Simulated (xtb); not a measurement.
xtb input:

```bash
xtb mol.xyz --gfn 2 --ohess tight --chrg 0 --uhf 0
```
mol.xyz:
```
2

B     -0.44846117    -0.42250277    -0.43726362
Cl     0.49388228     0.43000496     0.41611548
```

Problem. What final total energy does it print?

Solution. -5.70392 Eh (GFN2-xTB).
